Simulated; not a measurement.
All-electron atom: Rf II in [Rn] 5f14 6d1 7s2. Method: Dirac Kohn-Sham, PBE, spin-unpolarised, spherical densities, point nucleus; open shells are shared between the two j in proportion to 2j + 1; computed with a radial shooting solver on a logarithmic mesh with Libxc functionals.

Normalised radial functions P(r) = r R(r) (large component), r in bohr:

```
   r/bohr * 6p1/2, o 5f5/2, + 7p3/2 (the largest magnitude, 1.13, reaches the edge; | marks zero, & curves that meet)
 0.002112                             &*
 0.002931                             &*
 0.004069                             & *
 0.005604                             &  *
 0.007779                             &  *
   0.0108                             o+  *
  0.01499                             o+   *
  0.02081                             o+   *
  0.02889                             o+  *
   0.0401                             |&
  0.05523                         *   + o
  0.07667                      *     +|    o
   0.1064                         * + |        o
   0.1477                             +    *       o
   0.2051                             | +      *    o
   0.2847                             |*+     o
   0.3952                 *    o    + |
   0.5443       o            *     +  |
   0.7556  o                          |+          *
    1.049       o                     |     +                  *
    1.456                o            |    +               *
    2.021                       o   + |         *
    2.806                   +       o |  *
    3.895                +            &
    5.364                   +         &
    7.446                        +    &
    10.34                            +&
    14.35                             &
```

6p1/2: eigenvalue -57.820 eV, 4 radial nodes at r = 0.0418, 0.126, 0.289, 0.635 bohr, <r> = 1.26 bohr, 90 % of the charge inside 1.81 bohr. 5f5/2: eigenvalue -27.120 eV, 1 radial node at r = 0.341 bohr, <r> = 0.928 bohr, 90 % of the charge inside 1.46 bohr. 7p3/2 (empty): eigenvalue -5.955 eV, 5 radial nodes at r = 0.0534, 0.149, 0.333, 0.722, 1.86 bohr, <r> = 4.48 bohr, 90 % of the charge inside 6.52 bohr.

Time and hardware: the calculation behind this needed 0.29 s of wall time on one thread (processor not recorded).
